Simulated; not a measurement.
Reactions of C3H7NS (`CN=C(C)S`).

Program: an electronic-structure code. Geometries: PBE0-D4/def2-TZVP. ΔE: electronic, gas phase. CBS: MP2 limit from def2 TZ/QZ plus the TZ coupled-cluster correction, frozen cores. This one scheme is used for every species. Double bonds are as drawn, so ΔE can hold a change between cis and trans. DFT in def2-TZVPP. Elements past krypton have def2 core potentials. For In outer-core shells are correlated without core-valence functions, which leaves a few kJ/mol of doubt a bond. Each species was taken in one conformer, which may not be the lowest.

| reaction | ωB97M-V (kJ/mol) | HF/CBS(def2) (kJ/mol) | ωB97X-V (kJ/mol) | PBE0-D4 (kJ/mol) | CCSD(T)/CBS(def2) (kJ/mol) |
| --- | --- | --- | --- | --- | --- |
| `C/N=C(\C)S` + `[NH2][InH][Cl]` → `[CH3][In]([NH2])[Cl]` + `CC(=N)S` | -55 | -54 | -52 | -54 | -64 |
| `C/N=C(\C)S` + `NC(N)=O` → `CNC(N)=O` + `C/N=C/S` | 43 | 31 | 41 | 42 | 42 |
| `C/N=C(\C)S` + H₂O → `C/N=C(\C)O` + H₂S | -23 | -38 | -25 | -19 | -11 |
| `C/N=C(\C)S` + `S=C1C[SiH2]1` → `CC1[SiH2]C1=S` + `CC(=N)S` | -33 | -31 | -31 | -37 | -36 |
| `C/N=C(\C)S` + `C#CC=S` → `CC#CC=S` + `C/N=C/S` | -13 | -26 | -14 | -21 | -11 |
| `C/N=C(\C)S` + NH₃ → `C/N=C(\C)N` + H₂S | -17 | -29 | -19 | -16 | -11 |

Largest T1 diagnostic: 0.017, for `S=C1C[SiH2]1`.

Wall-clock times of runs on species here (3 to 13 atoms): PBE0-D4/def2-TZVPP single point (16 runs), 0.2 to 4.9 s each; PBE0-D4/def2-TZVP vibrational analysis (13 runs), 0.8 s to 3.3 min each. They ran on 2 to 4 threads of various AMD EPYC, Arm Neoverse and Intel Xeon processors (where recorded). Some hosts were shared, and the program was a development build.
